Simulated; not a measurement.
Reactions of C$_{2}$H$_{6}$BrFSi, SMILES `C[Si](C)(F)Br`.

Computed with an electronic-structure code on PBE0-D4/def2-TZVP structures; ΔE is electronic, products minus reactants. CCSD(T)/CBS adds triple-zeta CCSD(T) − MP2 to the extrapolated MP2 energy (def2 sets, frozen cores). This one scheme is used for every species. def2 core potentials past Kr. For Br, Mg, Sn outer-core shells are correlated without core-valence functions, which leaves a few kJ/mol of doubt a bond. Scalar relativity is left out up to krypton. One conformer a species, not always the lowest.

```csv
reaction,MP2/CBS(def2) (kcal/mol),CCSD(T)/CBS(def2) (kcal/mol)
`C[Si](C)(F)Br` + `[OH][AlH][CH2]F` → `C[O][AlH][CH2]F` + `C[SiH](F)Br`,30.0,28.1
`C[Si](C)(F)Br` + `C#N` → `C[Si](C)(F)C#N` + HBr,16.0,14.8
`C[Si](C)(F)Br` + `[NH2][SnH2][OH]` → `C[NH][SnH2][OH]` + `C[SiH](F)Br`,23.1,22.3
`C[Si](C)(F)Br` + `CC=N` → `C/C=N/C` + `C[SiH](F)Br`,17.1,16.8
`C[Si](C)(F)Br` + `[OH][Mg][Cl]` → `C[O][Mg][Cl]` + `C[SiH](F)Br`,29.4,27.6
```

Largest T1 diagnostic: 0.014, for `C#N`.

Wall-clock times of runs on species here: PBE0-D4/def2-TZVP vibrational analysis (10 runs), 3.5 s to 3.7 min each. They ran on 2 to 4 threads of various AMD EPYC, Arm Neoverse and Intel Xeon processors (where recorded). Some shared hosts; development build.
